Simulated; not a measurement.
A set of 12 reactions (silylene extrusion), with CCSD(T)/CBS values in kJ/mol:

```json
{"reaction": "`CC[SiH](O)O` → H₂O + `CC[Si]O`", "ΔE": "295.6"}
{"reaction": "`[OH][SnH]([Cl])[SiH2]F` → `[OH][SnH2][Cl]` + `F[SiH]`", "ΔE": "221.9"}
{"reaction": "`C[SiH](S)Cl` → CH₄ + `S[Si]Cl`", "ΔE": "137.2"}
{"reaction": "`C[SiH2][AlH][CH2]Cl` → `[AlH2][CH2]Cl` + `C[SiH]`", "ΔE": "257.6"}
{"reaction": "`B[Si](F)(Cl)O[SiH3]` → `F[Si]Cl` + `BO[SiH3]`", "ΔE": "120.4"}
{"reaction": "`CC(F)([SiH3])[SiH3]` → `CC(F)[SiH3]` + `[SiH2]`", "ΔE": "219.4"}
{"reaction": "`CC[SiH](O)O` → `CC` + `O[Si]O`", "ΔE": "130.4"}
{"reaction": "`FC([SiH3])S` → `FCS` + `[SiH2]`", "ΔE": "220.4"}
{"reaction": "`F/C=C(\\[SiH3])S` → `F/C=C\\S` + `[SiH2]`", "ΔE": "231.0"}
{"reaction": "`O[SiH](O)Br` → H₂O + `O[Si]Br`", "ΔE": "243.6"}
{"reaction": "`N[SiH](F)[Si](N)(O)O` → `N[SiH](N)F` + `O[Si]O`", "ΔE": "113.0"}
{"reaction": "`F[SiH](F)Cl` → `F[Si]F` + HCl", "ΔE": "247.6"}
```

Isolated molecules relaxed with PBE0-D4/def2-TZVP; ΔE leaves out vibrations. CBS: MP2 limit from def2 TZ/QZ plus the TZ coupled-cluster correction, frozen cores. This one scheme is used for every species. Double bonds are as drawn, so ΔE can hold a change between cis and trans. DFT in def2-TZVPP. B3LYP here is the variant with VWN-RPA as its local correlation; programs differ in this. Elements past krypton have def2 core potentials. For Br, Sn outer-core shells are correlated without core-valence functions, which leaves a few kJ/mol of doubt a bond. Scalar relativity is left out up to krypton. One conformer a species, not always the lowest. Close contacts that the SMILES don't draw, and that count in the energies: Cl···Al 2.46 Å in `C[SiH2][AlH][CH2]Cl`.

(1) Give the mean, mean absolute and largest difference (level minus CCSD(T)/CBS, kJ/mol) for: r2SCAN-D4, PBE0-D4, B2PLYP, PBE, PBE0, B3LYP, MP2/def2-TZVPP, SCS-MP2/def2-TZVPP, CCSD(T)/def2-TZVPP, HF/def2-QZVPP, MP2/def2-QZVPP, HF/CBS(def2), MP2/CBS(def2), CCSD/CBS(def2). (Estimate.)

The largest T1 diagnostic in the set is 0.015, for `F[SiH]` (customary mark 0.02).

CCSD(T)/CBS is a level of theory with its own doubt, and the functionals carry their triple-zeta basis error, so these figures describe this set and don't rank the functionals.

Answers

(1) Computed: 
```csv
level,mean,mean absolute,largest
r2SCAN-D4,16.0,16.0,25.7
PBE0-D4,8.4,8.5,20.2
B2PLYP,-9.4,9.4,-17.2
PBE,-13.5,14.2,-29.9
PBE0,0.3,4.0,10.5
B3LYP,-22.5,22.5,-32.5
MP2/def2-TZVPP,9.8,9.8,15.9
SCS-MP2/def2-TZVPP,0.1,3.7,8.4
CCSD(T)/def2-TZVPP,-5.4,5.4,-10.8
HF/def2-QZVPP,-11.2,17.7,-36.4
MP2/def2-QZVPP,13.0,13.0,19.4
HF/CBS(def2),-11.1,17.7,-36.5
MP2/CBS(def2),15.3,15.3,21.9
CCSD/CBS(def2),-2.1,3.4,-7.5
```

Wall times of runs on species here (2 to 14 atoms): PBE0-D4/def2-TZVPP single point (31 runs), 0.2 to 9.6 s each on 2 to 4 threads, plus one NVIDIA H100 GPU for one of the runs; CCSD(T)/def2-QZVPP single point (11 runs), 0.95 s to 4.8 min each on 2 to 4 threads, plus one NVIDIA H100 GPU for one of the runs; MP2/def2-QZVPP single point (20 runs), 3.5 to 44 s each on 2 to 4 threads, plus one NVIDIA H100 GPU for one of the runs; PBE0-D4/def2-TZVP vibrational analysis (26 runs), 0.8 s to 3.6 min each on 2 to 4 threads. They ran on various AMD EPYC and Arm Neoverse processors (where recorded). Some hosts and some GPUs were shared with other jobs. The program was a development build.
